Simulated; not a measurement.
The numbers below are computed, except where a source is named.
Ionisation ladder of vanadium, from V I to V IX. Each ion is in the ground configuration listed by NIST, and IE = E(next ion) - E(this ion). Code: a radial shooting solver on a logarithmic mesh with Libxc functionals. Model: Dirac Kohn-Sham, PBE, spin-unpolarised, spherical densities, finite nucleus; open shells fill j = l - 1/2 first; Fermi nuclear charge, rms radius 3.6002 fm.

species,configuration,"IE, Delta-SCF (eV)",<r> HOMO (bohr),"IE, NIST (eV)",kind,error (eV)
V I,[Ar] 3d3 4s2,7.176,3.35,6.746,exp.,+0.429
V II,[Ar] 3d4,14.845,1.55,14.63,exp.,+0.211
V III,[Ar] 3d3,28.923,1.32,29.311,exp.,-0.388
V IV,[Ar] 3d2,45.914,1.18,46.709,exp.,-0.795
V V,[Ar] 3d1,65.282,1.08,65.282,exp.,0.000
V VI,[Ar],128.48,0.945,128.13,exp.,+0.4
V VII,[Ne] 3s2 3p5,151.88,0.919,150.7,semi-emp.,+1.2
V VIII,[Ne] 3s2 3p4,176.19,0.894,173.6,semi-emp.,+2.6
V IX,[Ne] 3s2 3p3,201.34,0.872,206.0,semi-emp.,-4.7

Reference values: NIST Atomic Spectra Database (exp. = measured, semi-emp. = semi-empirical, theory = theoretical value adopted there). Errors are taken from the NIST values before rounding. The ionisation energy per charge of the ion left behind rises most, in proportion, at V VI ([Ar]), from 13.056 to 21.413 eV. Against the entries that are not theoretical the mean signed error is +0.6 % and the largest +6.4 %. Spin polarisation and multiplet splitting are left out, so open shells lie too high by an amount that depends on their filling.

Beside tabulated values, note that spin-unpolarised runs miss the spin-polarisation part of the exchange energy of open shells.

Time and hardware: 10 timed runs behind this needed 0.05 to 3.7 s of wall time each (median 0.07 s), on one thread (processor not recorded).
